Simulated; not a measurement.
**A geometry optimisation of CH5AlMgSn with PBE0-D3(BJ)/def2-SVP**

The starting geometry of this gas-phase singlet was optimised with GFN2-xTB.

```yaml
atoms:
  - { symbol: C, position_ang: [0.4919, 1.5528, 1.0526] }
  - { symbol: Al, position_ang: [-0.7008, -0.0783, 1.5711] }
  - { symbol: Mg, position_ang: [0.7664, -0.9977, -0.6563] }
  - { symbol: Sn, position_ang: [0.4301, 1.5571, -1.0610] }
  - { symbol: H, position_ang: [1.4004, 1.1307, 1.5199] }
  - { symbol: H, position_ang: [0.2720, 2.4983, 1.5606] }
  - { symbol: H, position_ang: [0.4887, -1.2257, 1.8044] }
  - { symbol: H, position_ang: [-1.5799, 0.2889, 2.8023] }
  - { symbol: H, position_ang: [-1.6071, -0.5857, 0.2526] }
```

Q: Predict what it relaxes into with PBE0-D3(BJ)/def2-SVP.

A: A new bond forms, giving a structure with H7 bridging Mg3 and Al2, H9 bridging Sn4 and Al2, given below by its coordinates. Distances that change by over a tenth: Mg3–H7 (2.49 → 2.02 Å). Contacts that close: Sn4–H9 (3.24 → 2.07 Å).

The energy falls by 0.83 eV over 17 steps:

| step | E − E(last) (eV) |
| --- | --- |
| 1 | 0.825 |
| 3 | 0.260 |
| 5 | 0.175 |
| 6 | 0.170 |
| 8 | 0.082 |
| 10 | 0.010 |
| 12 | 0.001 |
| 13 | 0.000 |
| 15 | 0.000 |
| 17 | 0.000 |

Final geometry (Å):

```xyz
9

C     0.6081    1.5188    1.2056
Al   -0.5876    0.0713    1.7322
Mg    0.8844   -1.3134   -0.3653
Sn   -0.0429    1.2834   -0.9496
H     1.6941    1.4686    1.3679
H     0.2493    2.5136    1.5232
H     0.2459   -1.3840    1.5469
H    -1.8075    0.0256    2.7500
H    -1.2821   -0.0436    0.0354
```

Frequencies at the end are all real (lowest 128 cm⁻¹). Atoms past krypton carry core potentials, without spin–orbit terms. Run with an electronic-structure code, 56 s on 2 threads of Arm Neoverse V1, with other jobs on the host.
